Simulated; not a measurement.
Program: an electronic-structure code.

The input (input.yaml):

```yaml
crystal:
  periodic: [false, false, false]
  atoms:
    - { symbol: Sn, position_ang: [-1.860669, 0.424575, 0.047427] }
    - { symbol: Si, position_ang: [0.326402, 1.772898, -0.119934] }
    - { symbol: H, position_ang: [-1.839242, -0.885899, -1.058304] }
    - { symbol: H, position_ang: [-2.077214, -0.207903, 1.624208] }
    - { symbol: H, position_ang: [-3.203644, 1.421277, -0.327533] }
    - { symbol: H, position_ang: [1.473169, -0.993898, 0.583618] }
    - { symbol: As, position_ang: [1.148788, -2.475083, 0.417825] }
    - { symbol: H, position_ang: [0.028065, 3.213053, -0.391133] }
    - { symbol: H, position_ang: [1.171868, 1.243626, -1.233293] }
    - { symbol: H, position_ang: [1.099725, 1.679616, 1.156037] }
    - { symbol: H, position_ang: [2.627998, -2.844567, 0.401535] }
    - { symbol: H, position_ang: [1.104755, -2.347597, -1.100553] }
magnetization:
  spin_polarized: true
  initial_magnetization: 1
basis:
  gaussian: { orbitals: def2-SVP }
hamiltonian:
  xc: pbe0
  dispersion: d4
neb:
  order_check: false
  images: 3
  f_tol: 0.03
  max_iterations: 8
  climbing: true
  final_atoms:
    - { symbol: Sn, position_ang: [-1.71853783, -1.07858892, -0.04904017] }
    - { symbol: Si, position_ang: [1.24310674, 2.08316163, 0.19877493] }
    - { symbol: H, position_ang: [-3.0701243, -1.75844316, -0.85451835] }
    - { symbol: H, position_ang: [-2.16492215, -0.67199828, 1.55460598] }
    - { symbol: H, position_ang: [-1.23643956, 0.34413383, -0.87825561] }
    - { symbol: H, position_ang: [1.32916177, 0.74587888, 0.85949228] }
    - { symbol: As, position_ang: [0.19046463, -2.86300394, 0.03419771] }
    - { symbol: H, position_ang: [-0.02212639, 2.7609979, 0.60813269] }
    - { symbol: H, position_ang: [1.26367197, 1.90713945, -1.2830353] }
    - { symbol: H, position_ang: [2.4114143, 2.91258787, 0.61985535] }
    - { symbol: H, position_ang: [1.18043389, -1.84207467, 0.59290014] }
    - { symbol: H, position_ang: [0.59389795, -2.5396926, -1.40320966] }
  initial_path:
    images:
      - { positions_ang: [[-1.860669, 0.424575, 0.047427], [0.326402, 1.772898, -0.119934], [-1.839242, -0.885899, -1.058304], [-2.077214, -0.207903, 1.624208], [-3.203644, 1.421277, -0.327533], [1.473169, -0.993898, 0.583618], [1.148788, -2.475083, 0.417825], [0.028065, 3.213053, -0.391133], [1.171868, 1.243626, -1.233293], [1.099725, 1.679616, 1.156037], [2.627998, -2.844567, 0.401535], [1.104755, -2.347597, -1.100553]] }
      - { positions_ang: [[-1.74676899, 0.23359012, 0.05678156], [0.5894309, 1.67097636, -0.09585573], [-1.95663881, -1.06386095, -1.02474935], [-2.14380349, -0.43890181, 1.56730733], [-3.11640223, 1.21304577, -0.2850952], [1.50822747, -0.56180515, 0.45915323], [0.9065601, -2.18393079, 0.41235342], [0.13411283, 3.04404898, -0.38283827], [1.35104171, 1.22673906, -1.27354984], [1.22269384, 1.70569715, 1.22428427], [2.32750861, -2.70286914, 0.43020712], [0.92403906, -2.1426316, -1.08809855]] }
      - { positions_ang: [[-1.63286897, 0.04260524, 0.06613612], [0.8524598, 1.56905472, -0.07177746], [-2.07403563, -1.2418229, -0.99119469], [-2.21039297, -0.66990061, 1.51040665], [-3.02916045, 1.00481453, -0.2426574], [1.54328594, -0.1297123, 0.33468846], [0.6643322, -1.89277858, 0.40688185], [0.24016066, 2.87504497, -0.37454354], [1.53021541, 1.20985212, -1.31380668], [1.34566267, 1.73177829, 1.29253154], [2.02701922, -2.56117128, 0.45887924], [0.74332312, -1.9376662, -1.07564409]] }
      - { positions_ang: [[-1.6757034, -0.51799184, 0.00854797], [1.04778327, 1.82610818, 0.06349874], [-2.57207996, -1.50013303, -0.92285652], [-2.18765756, -0.67094944, 1.53250632], [-2.13280001, 0.67447418, -0.5604565], [1.43622385, 0.30808329, 0.59709037], [0.42739841, -2.37789126, 0.22053978], [0.10901713, 2.81802143, 0.11679458], [1.39694369, 1.55849578, -1.29842099], [1.87853849, 2.32218308, 0.95619345], [1.60372655, -2.20162297, 0.52588969], [0.66861053, -2.2386794, -1.23942687]] }
      - { positions_ang: [[-1.71853783, -1.07858892, -0.04904017], [1.24310674, 2.08316163, 0.19877493], [-3.0701243, -1.75844316, -0.85451835], [-2.16492215, -0.67199828, 1.55460598], [-1.23643956, 0.34413383, -0.87825561], [1.32916177, 0.74587888, 0.85949228], [0.19046463, -2.86300394, 0.03419771], [-0.02212639, 2.7609979, 0.60813269], [1.26367197, 1.90713945, -1.2830353], [2.4114143, 2.91258787, 0.61985535], [1.18043389, -1.84207467, 0.59290014], [0.59389795, -2.5396926, -1.40320966]] }
```

Launched with:

```bash
$ dft run input.yaml --threads 4 --pin off --max-ram 5120MiB --backend cpu --events-out ev --progress --plain --runs-dir out
```

Problem. What happens when this is run?

Solution. The input was rejected before any iteration.

```
Error: a molecule whose nuclei and cores have a total charge of 78 cannot have a net charge of 0 together with 1 unpaired electrons
```

Run time: the PBE0-D4/def2-SVP path search behind this (12 atoms in its input) lasted 0.04 s of wall time on 4 threads of Arm Neoverse N1. The host was shared, and the program was a development build.
